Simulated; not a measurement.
Reactions of C2H6AlB (`B[C](=C)[AlH2]`).

Program: an electronic-structure code. Geometries: PBE0-D4/def2-TZVP. ΔE: electronic, gas phase. CCSD(T)/CBS adds triple-zeta CCSD(T) − MP2 to the extrapolated MP2 energy (def2 sets, frozen cores). This one scheme is used for every species. Each species was taken in one conformer, which may not be the lowest. Close contacts that the SMILES don't draw, and that count in the energies: Cl···Al 2.57 Å in `O[Si](F)([AlH2])CCl`.

Task: Order these by ΔE at CCSD(T)/CBS, lowest first. (Estimate.)
A. `B[C](=C)[AlH2]` + CH₃SH → `C=[C]([AlH2])SC` + BH₃
B. `B[C](=C)[AlH2]` + `[OH][AlH][CH2]S` → `B[O][AlH][CH2]S` + `C=[CH][AlH2]`
C. `B[C](=C)[AlH2]` + H₂O → `C=[C](O)[AlH2]` + BH₃
D. `B[C](=C)[AlH2]` + `O[SiH](F)CCl` → `O[Si](F)([AlH2])CCl` + `BC=C`
E. `B[C](=C)[AlH2]` + CH₃NH₂ → `C[NH][AlH2]` + `BC=C`
F. `B[C](=C)[AlH2]` + HCl → `BC(=C)Cl` + `[AlH3]`
G. `B[C](=C)[AlH2]` + `CCN[SiH3]` → `BN([SiH3])CC` + `C=[CH][AlH2]`

Result: G (-128.5 kJ/mol), B (-120.1 kJ/mol), E (-97.4 kJ/mol), D (-2.9 kJ/mol), A (+47.5 kJ/mol), F (+58.5 kJ/mol), C (+94.1 kJ/mol).

Largest T1 diagnostic: 0.013, for `B[O][AlH][CH2]S`.

Wall-clock times of runs on species here: PBE0-D4/def2-TZVP vibrational analysis (18 runs), 0.8 s to 7.2 min each. They ran on 2 to 4 threads of various AMD EPYC, Arm Neoverse and Intel Xeon processors (where recorded). Some shared hosts; development build.
